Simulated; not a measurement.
Results of a calculation; reference values are marked as such.
All-electron atom: Mo in [Ar] 3d10 4s2 4p5 4d5 5s1 4f1 (not the ground configuration).

Code: a radial shooting solver on a logarithmic mesh with Libxc functionals. Model: scalar-relativistic Kohn-Sham, PBE, spin-unpolarised, spherical densities, finite nucleus; Fermi nuclear charge, rms radius 4.4091 fm.

Energy parts (eV):
part                       energy
total                 -110123.944
kinetic                113544.611
electron-nucleus      -264978.629
Hartree                 44657.966
exchange-correlation    -3347.892

Orbitals (lengths in bohr, moments of r in powers of bohr):
orbital,occ.,eigenvalue (eV),<r^2>,<r^4>
1s,2,-19834.40,0.001669,7.208e-06
2s,2,-2811.182,0.02785,0.001335
2p,6,-2514.471,0.02192,0.0009569
3s,2,-487.9500,0.2106,0.06868
3p,6,-390.6734,0.2156,0.07583
3d,10,-232.3757,0.2071,0.08309
4s,2,-74.4070,1.367,2.824
4p,5,-48.2129,1.704,4.598
4d,5,-11.9929,3.652,26.30
4f,1,-0.4311,318.8,138700
5s,1,-9.4485,10.92,184.1
5p,0,-5.0851,17.89,517.7
6s,0,-1.9164,86.35,11370

The highest occupied level is 4f at -0.431 eV. The configuration is held as typed, so some empty levels lie below it. The electron density at the nucleus is 9.27e+04 e/bohr^3 (large components only). The density falls to 0.001 e/bohr^3 at r = 4.29 bohr. Summed over all electrons, <r^2> = 363.2 bohr^2, which gives a Langevin (diamagnetic) susceptibility term of -288 x 10^-6 cm^3/mol.

Run time: the run behind this took 0.13 s (wall time) on one thread (processor not recorded).
